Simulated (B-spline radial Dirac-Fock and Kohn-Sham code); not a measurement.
## Subshell cross sections of Hs⁴⁺, photon energy 1780 eV

System: hassium as Hs⁴⁺, configuration 1s2 2s2 2p6 3s2 3p6 3d10 4s2 4p6 4d10 4f14 5s2 5p6 5d10 5f14 6s2 6p6 6d4 (predicted ground configuration).

Input of the calculation (task.json; shells as n, l, electrons):

```json
{"items": [{
  "Z": 108,
  "q": 4,
  "cfg": [[1, 0, 2], [2, 0, 2], [2, 1, 6], [3, 0, 2], [3, 1, 6], [3, 2, 10], [4, 0, 2], [4, 1, 6], [4, 2, 10], [4, 3, 14], [5, 0, 2], [5, 1, 6], [5, 2, 10], [5, 3, 14], [6, 0, 2], [6, 1, 6], [6, 2, 4]],
  "A": 269,
  "rrms": 5.9666,
  "do": ["binding", "quiet", "photo", "scan"],
  "hv": [35.8, 40.81, 126.0, 300.0, 485.0, 800, 1720.0, 1780.0, 5340.0, 5414.7, 5990.0, 6000, 8047.8, 17479.3, 80000, 100000]
}]}
```

Launch: `python xray_run.py task.json out`

These are calculated numbers from an atomic code on a B-spline grid; the model is Dirac-Hartree-Slater photoionisation with all multipoles and Dirac-Fock thresholds. The asymmetry parameter β is from the dipole term alone. Kinetic energies are from the vacuum level. Open shells are spread statistically over j, without multiplet splitting.

The last column is dσ/dΩ = σ/(4π) · [1 + β P₂(cos θ)] at θ = 90° from the polarisation vector of linearly polarised light.

```
subshell  electrons  binding (eV)  kinetic (eV)  σ (kb)      β  dσ/dΩ (kb/sr)
   4d3/2          4        1493.1         286.9     153  -0.12           12.9
   4d5/2          6        1393.2         386.8     247   0.40           15.7
   4f5/2          6         916.0         864.0     430   0.72           21.9
   4f7/2          8         887.9         892.1     548   0.77           26.8
      5s          2         714.0        1066.0    9.54   0.77          0.467
   5p1/2          2         611.1        1168.9    6.40   0.62          0.351
   5p3/2          4         449.0        1331.0    37.9   0.91           1.64
   5d3/2          4         297.7        1482.3    42.8   0.76           2.11
   5d5/2          6         273.9        1506.1    64.4   1.21           2.01
   5f5/2          6         96.46        1683.5    54.6   1.05           2.06
   5f7/2          8         92.07        1687.9    68.5   1.08           2.52
      6s          2         160.4        1619.6    2.51   0.95          0.105
   6p1/2          2         123.5        1656.5    1.62   0.92         0.0700
   6p3/2          4         90.98        1689.0    7.29   1.04          0.278
   6d3/2        1.6         50.24        1729.8    2.18   0.87         0.0980
   6d5/2        2.4         47.97        1732.0    3.17   1.29         0.0893
```

Branching ratios of the spin-orbit partners (statistical value in brackets): 4d 1.62 (1.50), 4f 1.27 (1.33), 5p 5.92 (2.00), 5d 1.51 (1.50), 5f 1.26 (1.33), 6p 4.49 (2.00), 6d 1.45 (1.50).
